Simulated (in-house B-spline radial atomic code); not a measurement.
Binding energies in the dubnium ion Db⁸⁶⁺

NIST's tabulated ground configuration is [Ar] 3d1; each binding energy is the energy of the ion with one electron taken from that subshell, relaxed, less that of the parent. Level of theory: Dirac-Hartree-Fock, average of configuration, Fermi nucleus of rms radius 5.95995 fm; calculated with a radial B-spline atomic code at the basis-set limit. Energies include first-order Breit, QED and recoil terms.

```json
{"subshell": "2s", "X-ray name": "L1", "binding energy (eV)": "39875", "-ε (eV)": "40066.2", "relaxation (eV)": "11.8"}
{"subshell": "2p1/2", "X-ray name": "L2", "binding energy (eV)": "38932.2", "-ε (eV)": "39128.4", "relaxation (eV)": "16.4"}
{"subshell": "2p3/2", "X-ray name": "L3", "binding energy (eV)": "31346", "-ε (eV)": "31443.2", "relaxation (eV)": "10.5"}
{"subshell": "3s", "X-ray name": "M1", "binding energy (eV)": "15526.8", "-ε (eV)": "15573.3", "relaxation (eV)": "1.5"}
{"subshell": "3p1/2", "X-ray name": "M2", "binding energy (eV)": "15139.5", "-ε (eV)": "15186.6", "relaxation (eV)": "2.1"}
{"subshell": "3p3/2", "X-ray name": "M3", "binding energy (eV)": "13107.4", "-ε (eV)": "13131.1", "relaxation (eV)": "1.3"}
{"subshell": "3d", "X-ray name": "M4,5", "binding energy (eV)": "12465.5", "-ε (eV)": "12478.3", "relaxation (eV)": "1.7"}
```

Relaxation = -ε minus the binding energy without Breit, QED and recoil terms.

Emission lines follow as differences of binding energies, with λ = 12398.42 eV·Å / E:

```tsv
line	holes	energy (eV)	wavelength (Å)
L1-M3	2s → 3p3/2	26767.6	0.46319
L3-M1	2p3/2 → 3s	15819.2	0.78376
```

**Question.** What does it cost to remove two 3p1/2 electrons?

**Answer.** 30510 eV, which is 231.3 eV more than the two single binding energies together.

**Question.** What does it cost to remove both a 2p1/2 and a 3p3/2 electron?

**Answer.** 52307 eV, which is 267 eV more than the two single binding energies together.

**Question.** What does it cost to remove both a 2p3/2 and a 3d electron?

**Answer.** 44084 eV, which is 272.8 eV more than the two single binding energies together.

Cost: 14 timed runs behind this took 0.13 to 0.53 s of wall time each (median 0.22 s), on one thread (processor not recorded).
